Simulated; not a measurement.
Results of a calculation; reference values are marked as such.
Kinetic energies: the exact non-interacting value of the Kohn-Sham orbitals and orbital-free approximations, as 100 (|E| - |E exact|)/|E exact|, negative where the magnitude is too small. Species: Tb4+ [Xe] 4f7; Cd [Kr] 4d10 5s2; K [Ar] 4s1; Bi [Hg] 6p3; B2+ [He] 2s1. Code: a radial shooting solver on a logarithmic mesh with Libxc functionals. Model: non-relativistic Kohn-Sham, PBE, spin-polarised, spherical densities, point nucleus. Every spin shell is full or empty, so the densities are truly spherical. Functionals are evaluated on that one density, not self-consistently.

functional,Tb4+,Cd,K,Bi,B2+
exact (hartree),11223.3,5464.79,599.071,20094.7,23.3362
Thomas-Fermi,-4.97,-5.35,-6.99,-4.55,-9.97
von Weizsacker,-61.89,-57.89,-42.49,-65.04,-4.96
TF + vW,+33.15,+36.76,+50.53,+30.41,+85.07
TF + vW/9,-0.73,-0.67,-0.60,-0.67,+0.59
TF + vW/5,+2.66,+3.07,+4.52,+2.44,+9.04
APBEK,+0.03,+0.13,+0.25,+0.05,+0.35
revAPBEK,+0.18,+0.32,+0.57,+0.19,+1.18
Perdew 92,-0.72,-0.66,-0.58,-0.66,+0.61
Thakkar,-0.73,-0.55,-0.14,-0.78,+0.62
Pearson,-0.92,-0.92,-1.40,-0.82,-3.94
LKT,+17.28,+19.49,+28.51,+15.70,+56.23
PG1,+13.51,+15.33,+22.94,+12.23,+48.86
DePristo-Kress,-0.20,-0.08,+0.06,-0.19,-0.12
Ernzerhof,-0.49,-0.39,-0.05,-0.46,+3.37

Run times: 5 timed runs behind this took 0.06 to 0.23 s of wall time each (median 0.16 s), on one thread (processor not recorded).
